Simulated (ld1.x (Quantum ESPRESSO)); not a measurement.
americium (Am): TM pseudisation with LDA (PZ), scalar-relativistic reference atom.

The input file (ld1.x (Quantum ESPRESSO) 7.5):

```
&input
   title='Am', zed=95., rel=1, dft='PZ', iswitch=3,
   config='[Rn] 5f7 6d0 6f-2 7s2 7p0',
   nld=4, rlderiv=2.85, eminld=-6.0, emaxld=5.0, deld=0.02
 /
 &inputp
   pseudotype=2, tm=.true., lloc=1,
   nlcc=.false.,
   file_pseudopw='Am.UPF', file_wfcaegen='ae.wfc', file_wfcncgen='nc.wfc', file_beta='beta', file_chi='chi'
 /
4
6S  1  0   2.00   0.00  1.40  1.40  0.0
6D  3  2   0.00   0.00  2.50  2.50  0.0
6F  4  3  -2.00   0.10  2.50  2.50  0.0
6P  2  1   6.00   0.00  2.60  2.60  0.0
 &test
   configts(1)='6s2 6p6 6d0 7s2 7p0'
 /
```

Command:

```bash
ld1.x < Am.in > Am.out
```

Resulting log (shortened: banner, matrices, multipoles, cross overlaps and the repeated all-electron block are left out):

```
[... start of the log left out ...]
     s(7P/7P) =  1.000000  <r> =   6.2121  <r2> =   44.4658  r(max) =   5.1224

     ------------------------ End of All-electron run ------------------------

     --------------------- Generating NC pseudopotential ---------------------

      Generating local pot.: lloc=1, matching radius rcloc =   2.6000

      Wfc   6S  rcut= 1.414  Using Troullier-Martins method

      Wfc   6D  rcut= 2.512  Using Troullier-Martins method

      Wfc   6F  rcut= 2.512  Using Troullier-Martins method

     ------------------- End of pseudopotential generation -------------------

     Computing logarithmic derivative in   2.86450

       Warning: n=1, l=0 expected 0 nodes, found 1
       Setting wfc to zero for this iteration
       (This warning will only be printed once per wavefunction)

       Warning: n=2, l=1 expected 0 nodes, found 1
       Setting wfc to zero for this iteration
       (This warning will only be printed once per wavefunction)

       Warning: n=2, l=0 expected 1 nodes, found 2
       Setting wfc to zero for this iteration
       (This warning will only be printed once per wavefunction)

 %%%%%%%%%%%%%%%%%%%%%%%%%%%%%%%%%%%%%%%%%%%%%%%%%%%%%%%%%%%%%%%%%%%%%%%%%%%%%%
     Error in routine run_pseudo (1):
     Errors in PS-KS equation
 %%%%%%%%%%%%%%%%%%%%%%%%%%%%%%%%%%%%%%%%%%%%%%%%%%%%%%%%%%%%%%%%%%%%%%%%%%%%%%

     stopping ...
```

The run stopped because the pseudo-atom solver did not find the valence states with the expected number of nodes, which is the usual sign of a ghost state.

The run took about 0.72 s on one core of a shared server CPU.
